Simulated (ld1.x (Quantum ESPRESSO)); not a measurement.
**Before and after: TM potential for protactinium (Pa)**

Pa (Z = 91), norm-conserving Troullier–Martins (Kleinman–Bylander form), made with ld1.x (Quantum ESPRESSO) 7.5 (LDA (PZ), scalar-relativistic). Core [Rn], reference 5f2 6d1 7s0 7p0 (charge +2). Waves: 7s (bound, empty): rc 3.10 bohr; 7p (bound, empty): rc 3.75 bohr; 6d (bound): rc 2.70 bohr; 5f (bound): rc 1.65 bohr. Local part: all-electron potential smoothed inside 1.40 bohr (lloc = -1). Core correction: Bessel-smoothed model core inside 1.00 bohr.

Change: local potential the p channel.

Cutoffs: the cutoffs (Ry, on a coarse ladder) from which the occupation-weighted sum of valence levels, in a spherical-Bessel basis at the reference potential, stays within 10 and 1 mRy of its value at 400 Ry; they do not see the model core or the augmentation charge, which bear on the density cutoff. Errors are all-electron minus pseudo energies relative to the spin-unpolarised reference configuration.

Task: How do hardness, ghosts and transferability respond?

Result: The potential gets neither clearly harder nor softer (90 Ry and 100 Ry → 90 Ry and 100 Ry); the bound ghosts move from p, s to s; the number of tests that count goes from 8 to 4; of the 3 tests that both files solve, the error grows in 2 and shrinks in 0 by more than 15 % and 0.3 meV (median size 134.2 → 159.1 meV); the range in which the s phases agree narrows (upper end 0.3 → -0.9); the range in which the p phases agree narrows (upper end 1.7 → -0.2). In the separable form a ghost depends on how the local part lies against the semilocal potential of the channel, so the choice of the local part can create or remove one.

```tsv
quantity	base	changed
cutoff, loose	90 Ry	90 Ry
cutoff, tight	100 Ry	100 Ry
bound ghosts	s, p	s
tests counted (converged, no solver errors)	8 of 9	4 of 9
error for 5f2 6d0 7s0 7p0, meV [ΔE 18.09 eV]	-134	-159
error for 5f1 6d2 7s2 7p0, meV [ΔE -17.88 eV]	-497	-589
error for 5f2 6d1 7s0 7p0 (spin-polarised), meV [ΔE -0.79 eV]	+31	+31
s: phases at 4.04 bohr within 0.05 rad from the reference energy up to (Ry; the scan ends near 5)	0.3	-0.9
p: phases at 4.04 bohr within 0.05 rad from the reference energy up to (Ry; the scan ends near 5)	1.7	-0.2
d: phases at 4.04 bohr within 0.05 rad from the reference energy up to (Ry; the scan ends near 5)	-0.1	-0.3
f: phases at 4.04 bohr within 0.05 rad from the reference energy up to (Ry; the scan ends near 5)	2.5	-0.8
```

Base: Tests not counted: 5f2 6d0 7s2 7p1 (solver errors, printed error +491 meV). These tests converged, but a pseudo level misses the all-electron one widely, so the file describes the atom poorly there or has found another state: 5f1 6d2 7s2 7p0: 5f by 1.1 eV. Changed file: Tests not counted: 5f2 6d1 7s2 7p0 (solver errors, printed error -108 eV); 5f2 6d1 7s1 7p0 (solver errors, printed error -65.5 eV); 5f2 6d2 7s0 7p0 (solver errors, printed error -91 meV); 5f2 6d2 7s1 7p0 (solver errors, printed error -113 eV); 5f2 6d1 7s2 7p0 (spin-polarised) (solver errors, printed error -109 eV). These tests converged, but a pseudo level misses the all-electron one widely, so the file describes the atom poorly there or has found another state: 5f1 6d2 7s2 7p0: 5f by 1.1 eV. A true bound ghost makes a file unfit for plane-wave use even where its test errors are small: the radial tests pick states by their node count and pass the ghost by. Where a test does run into it, the solver fails or the error is huge.

Timing: of two timed runs behind this, the shorter took 3.9 s of wall time and the longer 4.6 s, on one thread (processor not recorded).
